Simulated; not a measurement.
Stretching the C1–H4 bond in N-methylmethanimine (SMILES C=NC) (multiplicity 1 held, fragments rigid). Energies count from the point at 1.092 Å.
Geometry at that point (charge 0, multiplicity 1):
```xyz
8

C      1.091    -0.376    -0.004
N     -0.040     0.500     0.225
C     -1.180     0.106    -0.134
H      1.822     0.145    -0.626
H      1.577    -0.583     0.952
H      0.821    -1.326    -0.485
H     -1.361    -0.867    -0.612
H     -2.044     0.748     0.028
```

Restricted levels (R-, RO-) in cc, def2 and unpolarised 6-31G sets keep to the state of the molecule at rest. Active spaces are followed from a long bond inwards. Levels need not reach the same state.

Frozen-core correlation.

Programs: an electronic-structure code (Gaussian basis) for Hartree–Fock, density functionals and correlated methods. Each number belongs to the level named beside it.

R-PBE/cc-pVTZ gives 131.18 kcal/mol for the energy at R = 3.495 Å.

**Question.** Where do these levels fall relative to PBE: R-r2SCAN/cc-pVTZ, R-B3LYP/cc-pVTZ, R-wB97X-V/cc-pVTZ, R-MP2/cc-pVTZ, R-CCSD(T)/cc-pVTZ, SC-NEVPT2 on CASSCF(2,2)/cc-pVTZ, FIC-MRCISD+Q on CASSCF(2,2)/cc-pVTZ.

**Answer.** R-r2SCAN/cc-pVTZ 8.63; R-B3LYP/cc-pVTZ 10.95; R-wB97X-V/cc-pVTZ 34.83; R-MP2/cc-pVTZ 16.80; R-CCSD(T)/cc-pVTZ -35.55; SC-NEVPT2 on CASSCF(2,2)/cc-pVTZ -22.47; FIC-MRCISD+Q on CASSCF(2,2)/cc-pVTZ -20.90 kcal/mol. 4 of 7 lie above PBE; the widest gap is to R-CCSD(T)/cc-pVTZ. With the bond this far stretched, CCSD(T) on a closed-shell reference breaks down and falls below both multireference levels: its value is a failure of the method, not the bond's true energy.

Doubts at one or more of the structures used: a restricted determinant that unrestricted orbitals would lower (R-PBE/cc-pVTZ, R-r2SCAN/cc-pVTZ, R-B3LYP/cc-pVTZ, R-wB97X-V/cc-pVTZ, R-MP2/cc-pVTZ, R-CCSD(T)/cc-pVTZ); other coupled-cluster roots lie near (R-CCSD(T)/cc-pVTZ); T1 above 0.05 (R-CCSD(T)/cc-pVTZ).

The program is a code for electronic structure.
